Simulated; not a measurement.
One change: `C[SiH2]O[SiH2]F` becomes `O=CO[SiH2]F`.

PBE0-D4/def2-TZVP geometries, multiplicity 1. Each molecule was computed in one conformer, which needn't be the lowest.

| property | `C[SiH2]O[SiH2]F` |
| --- | --- |
| HOMO energy (PBE0/def2-TZVPP) / eV | -8.76 |
| HOMO energy (PBE/def2-TZVPP) / eV | -7.35 |
| LUMO energy (PBE0/def2-TZVPP) / eV | 0.40 |
| HOMO–LUMO gap (B3LYP/def2-TZVPP) / eV | 8.75 |
| HOMO–LUMO gap (ωB97M-V/def2-TZVPP) / eV | 13.13 |
| size of the dipole moment (B3LYP/def2-TZVPP) / D | 0.86 |

Task: What does the change do to each property? (Estimate.)

Result: The calculation gave: 
```csv
property,`O=CO[SiH2]F`,shift
HOMO energy (PBE0/def2-TZVPP) / eV,-8.79,-0.03
HOMO energy (PBE/def2-TZVPP) / eV,-7.11,0.24
LUMO energy (PBE0/def2-TZVPP) / eV,-0.70,-1.10
HOMO–LUMO gap (B3LYP/def2-TZVPP) / eV,7.55,-1.20
HOMO–LUMO gap (ωB97M-V/def2-TZVPP) / eV,12.73,-0.40
size of the dipole moment (B3LYP/def2-TZVPP) / D,2.29,1.43
```

The zero-point energy changes by -90.7 kJ/mol with -12 modes. Dipoles are sizes alone; their direction can turn.

B3LYP here is the variant with VWN-RPA as its local correlation; programs differ in this.

Wall-clock times of runs on species here (8 to 12 atoms): PBE0-D4/def2-TZVPP single point (2 runs), 2.6 to 6 s each; PBE0-D4/def2-TZVP vibrational analysis (2 runs), 1.7 to 4.7 min each. They ran on 2 to 4 threads of Arm Neoverse N1 or Arm Neoverse V2. The hosts were shared with other jobs. The program was a development build.
